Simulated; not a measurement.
A set of 12 reactions (isomerisation), with CCSD(T)/CBS values in kJ/mol:

```json
{"reaction": "`S=C1CS1` → `C#CSS`", "ΔE": "66.6"}
{"reaction": "`NC[SiH2]N` → `NCN[SiH3]`", "ΔE": "48.2"}
{"reaction": "`O[SiH2]/C=C\\[SiH](O)F` → `O[SiH](O)/C=C\\[SiH2]F`", "ΔE": "6.0"}
{"reaction": "`BC/C=C(/C)F` → `C=CB(F)CC`", "ΔE": "-247.2"}
{"reaction": "`CSCS` → `CSSC`", "ΔE": "-25.6"}
{"reaction": "`C[N]1[SiH2][Al]1[CH3]` → `N=[CH][AlH][CH2][SiH3]`", "ΔE": "105.7"}
{"reaction": "`COB(N)[SiH3]` → `CB(N)O[SiH3]`", "ΔE": "-210.2"}
{"reaction": "`C=C=C(C)C` → `CC=C=CC`", "ΔE": "4.4"}
{"reaction": "`BC(=C)O[SiH2]F` → `O[SiH]1CB(F)C1`", "ΔE": "-155.6"}
{"reaction": "`BN[SiH2]C=C` → `C=NBC[SiH3]`", "ΔE": "84.1"}
{"reaction": "`O=CB[SiH2]F` → `F[SiH]1BCO1`", "ΔE": "-105.1"}
{"reaction": "`O=CC(O)F` → `OC(O)=CF`", "ΔE": "44.6"}
```

Computed with an electronic-structure code on PBE0-D4/def2-TZVP structures; ΔE is electronic, products minus reactants. CCSD(T)/CBS adds triple-zeta CCSD(T) − MP2 to the extrapolated MP2 energy (def2 sets, frozen cores). Double bonds are as drawn, so ΔE can hold a change between cis and trans. DFT in def2-TZVPP. B3LYP here is the variant with VWN-RPA as its local correlation; programs differ in this. Each species was taken in one conformer, which may not be the lowest. Close contacts that the SMILES don't draw, and that count in the energies: B···O 1.95 Å in `O=CB[SiH2]F`.

(1) Give the mean, mean absolute and largest difference (level minus CCSD(T)/CBS, kJ/mol) for: PBE-D4, PBE0-D4, B3LYP-D4, ωB97X-V, ωB97M-V, PBE, r2SCAN, HF/def2-TZVPP, MP2/def2-TZVPP, SCS-MP2/def2-TZVPP, CCSD/def2-TZVPP, HF/def2-QZVPP, SCS-MP2/def2-QZVPP, MP2/CBS(def2). (An estimate is asked.)

The largest T1 diagnostic in the set is 0.019, for `O=CB[SiH2]F` (customary mark 0.02).

CCSD(T)/CBS is a level of theory with its own doubt, and the functionals carry their triple-zeta basis error, so these figures describe this set and don't rank the functionals.

## Answers

(1) The calculation gave: 
```
             level  mean  mean absolute  largest
            PBE-D4   4.8           16.3    -32.9
           PBE0-D4   1.5           11.8    -25.3
          B3LYP-D4   1.6            6.6     17.2
           ωB97X-V   0.8            4.7     11.3
           ωB97M-V  -1.2            3.2    -12.0
               PBE   4.1           16.2    -33.8
            r2SCAN   2.4           10.7     23.3
     HF/def2-TZVPP  -4.9           15.8     44.7
    MP2/def2-TZVPP   1.5            5.3     13.5
SCS-MP2/def2-TZVPP   1.5            3.7      9.9
   CCSD/def2-TZVPP  -0.5            2.6     -5.2
     HF/def2-QZVPP  -5.0           16.4     47.5
SCS-MP2/def2-QZVPP   0.4            2.9     -8.2
     MP2/CBS(def2)  -0.2            5.8    -15.0
```

Wall times of runs on species here (6 to 14 atoms): PBE-D4/def2-TZVPP single point (24 runs), 1.4 to 8 s each on 2 to 4 threads, plus one NVIDIA H100 GPU for 2 of the runs; B3LYP-D4/def2-TZVPP single point (24 runs), 2 to 15 s each on 2 to 4 threads, plus one NVIDIA H100 GPU for 2 of the runs; B97M-V/def2-TZVPP single point (14 runs), 4 to 25 s each on 2 to 4 threads; wB97M-V/def2-TZVPP single point (24 runs), 3.8 to 32 s each on 2 to 4 threads, plus one NVIDIA H100 GPU for 2 of the runs; PBE0-D4/def2-TZVP relaxation (24 runs), 17 s to 2.5 min each on 2 to 4 threads, plus one NVIDIA H100 GPU for 2 of the runs; PBE0-D4/def2-TZVP vibrational analysis (14 runs), 63 s to 9.3 min each on 2 to 4 threads. They ran on various AMD EPYC, Arm Neoverse and Intel Xeon processors (where recorded). Some hosts and some GPUs were shared with other jobs. The program was a development build.
